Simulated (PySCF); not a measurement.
C₄H₁₃NSn (SMILES C[CH2][SnH2][N](C)C), singlet, geometry from GFN2-xTB (such geometries of metal compounds can be far from the true shape) (all electrons, no relativity); CASSCF(4,6)/STO-3G (PySCF).

Here is a job for PySCF.
```python
from pyscf import gto, scf, mcscf
import numpy

mol = gto.M(
    atom='''
Sn    0.27340519   -0.26755933    0.36359529
C     1.62670498    0.65333274   -1.08183976
C     3.08074407    0.57655372   -0.66389241
N    -1.64690720    0.34806004   -0.05232486
C    -2.13787390    0.21405283   -1.40334174
C    -2.67483460    0.00320238    0.89759898
H     0.48057986    0.32455924    1.92735817
H     0.52456579   -1.96366383    0.52846003
H     1.31901772    1.69275237   -1.19032113
H     1.49215778    0.16531947   -2.04627011
H     3.70553730    1.06041262   -1.41276246
H     3.40650248   -0.45454738   -0.56318050
H     3.24167778    1.07391543    0.28794840
H    -2.49343504   -0.79891309   -1.62756820
H    -2.97506108    0.90179059   -1.54261223
H    -1.35700809    0.47860130   -2.11383741
H    -3.04345041   -1.02141737    0.77140962
H    -3.51692119    0.68563904    0.76680304
H    -2.29451543    0.11424788    1.90993222
''',
    basis='sto-3g',
    verbose=4,
)

mf = scf.RHF(mol)
mf.kernel()
mc = mcscf.CASSCF(mf, 6, 4)
mc.fix_spin_(ss=0.0)
mc.kernel()
occ = numpy.linalg.eigvalsh(mc.fcisolver.make_rdm1(mc.ci, mc.ncas, mc.nelecas))[::-1]
ss = mc.fcisolver.spin_square(mc.ci, mc.ncas, mc.nelecas)[0]
print('natural occupations', occ.round(4), ' <S^2>', round(ss, 4))
```

Q: What does PySCF print? Leave out banner, timings and long lists.

A: 
```
PySCF version 2.14.0

[INPUT] verbose = 4
[INPUT] num. atoms = 19
[INPUT] num. electrons = 94
[INPUT] charge = 0
[INPUT] spin (= nelec alpha-beta = 2S) = 0
[INPUT] symmetry False subgroup None
[INPUT] Mole.unit = angstrom
[INPUT] Symbol           X                Y                Z      unit          X                Y                Z       unit  Magmom
[...]
nuclear repulsion = 612.415632697868
number of shells = 39
number of NR pGTOs = 195
number of NR cGTOs = 65
basis = sto-3g
ecp = {}

******** <class 'pyscf.scf.hf.RHF'> ********
method = RHF
initial guess = minao
damping factor = 0
level_shift factor = 0
DIIS = <class 'pyscf.scf.diis.CDIIS'>
diis_start_cycle = 1
diis_space = 8
diis_damp = 0
SCF conv_tol = 1e-09
SCF conv_tol_grad = None
SCF max_cycles = 50
direct_scf = True
direct_scf_tol = 1e-13
Set gradient conv threshold to 3.16228e-05
Initial guess from minao.
init E= -6157.94429683089
[...]
cycle= 1 E= -6174.12829536515  delta_E= -16.2  |g|= 0.547  |ddm|= 5.02
[...]
cycle= 2 E= -6174.25000956814  delta_E= -0.122  |g|= 0.133  |ddm|= 1.05
[...]
cycle= 3 E= -6174.2573508501  delta_E= -0.00734  |g|= 0.045  |ddm|= 0.27
[...]
cycle= 4 E= -6174.25828118784  delta_E= -0.00093  |g|= 0.00977  |ddm|= 0.0844
[...]
cycle= 5 E= -6174.25836976707  delta_E= -8.86e-05  |g|= 0.00234  |ddm|= 0.0361
[...]
cycle= 6 E= -6174.25837590354  delta_E= -6.14e-06  |g|= 0.000631  |ddm|= 0.0103
[...]
cycle= 7 E= -6174.25837635834  delta_E= -4.55e-07  |g|= 0.000192  |ddm|= 0.00288
[...]
cycle= 8 E= -6174.25837639684  delta_E= -3.85e-08  |g|= 3.39e-05  |ddm|= 0.000882
[...]
cycle= 9 E= -6174.25837639791  delta_E= -1.07e-09  |g|= 6.5e-06  |ddm|= 0.000137
[...]
cycle= 10 E= -6174.25837639791  delta_E= 1.82e-12  |g|= 1.34e-06  |ddm|= 1.69e-05
[...]
Extra cycle  E= -6174.25837639783  delta_E= 7.82e-11  |g|= 5.02e-07  |ddm|= 3.08e-06
converged SCF energy = -6174.25837639783

******** <class 'pyscf.mcscf.mc1step.CASSCF'> ********
CAS (2e+2e, 6o), ncore = 45, nvir = 14
max_cycle_macro = 50
max_cycle_micro = 4
conv_tol = 1e-07
conv_tol_grad = None
orbital rotation max_stepsize = 0.02
orbital rotation threshold for CI restart = 0.01
augmented hessian ah_max_cycle = 30
augmented hessian ah_conv_tol = 1e-12
augmented hessian ah_linear dependence = 1e-14
augmented hessian ah_level shift = 1e-08
augmented hessian ah_start_tol = 2.5
augmented hessian ah_start_cycle = 3
augmented hessian ah_grad_trust_region = 3
kf_trust_region = 3
kf_interval = 4
ci_response_space = 4
[...]
CASCI E = -6174.26657332059  S^2 = 0.0000000
[...]
               |grad[o]|=0.00391  |grad[c]|=0.00851  |ddm|=0.00687  |maxRot[o]|=0.0325
macro iter  14 ( 21 JK    4 micro), CASSCF E = -6174.28486056950  dE = -2.20574748e-06  S^2 = 0.0000000
               |grad[o]|=0.00384  |grad[c]|=0.00922  |ddm|=0.00728  |maxRot[o]|=0.0201
macro iter  15 ( 21 JK    4 micro), CASSCF E = -6174.28485540639  dE =  5.16311684e-06  S^2 = 0.0000000
               |grad[o]|=0.00382  |grad[c]|=0.00974  |ddm|=0.0075  |maxRot[o]|=0.0118
macro iter  16 ( 21 JK    4 micro), CASSCF E = -6174.28523136869  dE = -3.75962308e-04  S^2 = 0.0000000
               |grad[o]|=0.00382  |grad[c]|=0.00751  |ddm|=0.00631  |maxRot[o]|=0.0471
macro iter  17 ( 11 JK    3 micro), CASSCF E = -6174.28555409804  dE = -3.22729351e-04  S^2 = 0.0000000
               |grad[o]|=0.00292  |grad[c]|=0.00515  |ddm|=0.0049  |maxRot[o]|=0.0579
macro iter  18 ( 21 JK    4 micro), CASSCF E = -6174.28555688346  dE = -2.78541665e-06  S^2 = 0.0000000
               |grad[o]|=0.00167  |grad[c]|=0.00581  |ddm|=0.00483  |maxRot[o]|=0.00567
macro iter  19 ( 17 JK    4 micro), CASSCF E = -6174.28555490337  dE =  1.98009184e-06  S^2 = 0.0000000
               |grad[o]|=0.00174  |grad[c]|=0.00445  |ddm|=0.00362  |maxRot[o]|=0.0041
macro iter  20 ( 21 JK    4 micro), CASSCF E = -6174.28567125559  dE = -1.16352224e-04  S^2 = 0.0000000
               |grad[o]|=0.00179  |grad[c]|=0.00118  |ddm|=0.000931  |maxRot[o]|=0.0412
macro iter  21 (  9 JK    3 micro), CASSCF E = -6174.28569329290  dE = -2.20373086e-05  S^2 = 0.0000000
               |grad[o]|=0.000695  |grad[c]|=0.000686  |ddm|=0.00117  |maxRot[o]|=0.0207
macro iter  22 (  3 JK    1 micro), CASSCF E = -6174.28569511242  dE = -1.81952055e-06  S^2 = 0.0000000
               |grad[o]|=0.000202  |grad[c]|=0.000321  |ddm|=0.000269  |maxRot[o]|=0.00759
macro iter  23 (  3 JK    1 micro), CASSCF E = -6174.28569512384  dE = -1.14187060e-08  S^2 = 0.0000000
               |grad[o]|=6.19e-05  |grad[c]|=5.13e-05  |ddm|=6.59e-05  |maxRot[o]|=0.000335
1-step CASSCF converged in  23 macro (421 JK  84 micro) steps
CASSCF canonicalization
Density matrix diagonal elements [1.97138260e+00 1.97668877e+00 2.48647081e-02 2.24493698e-02
 2.87632664e-03 1.73823003e-03]
CASSCF energy = -6174.28569512384
CASCI E = -6174.28569512384  E(CI) = -3.66314103398145  S^2 = 0.0000000
natural occupations [1.9776e+00 1.9714e+00 2.8600e-02 2.1200e-02 6.0000e-04 6.0000e-04]  <S^2> 0.0
```
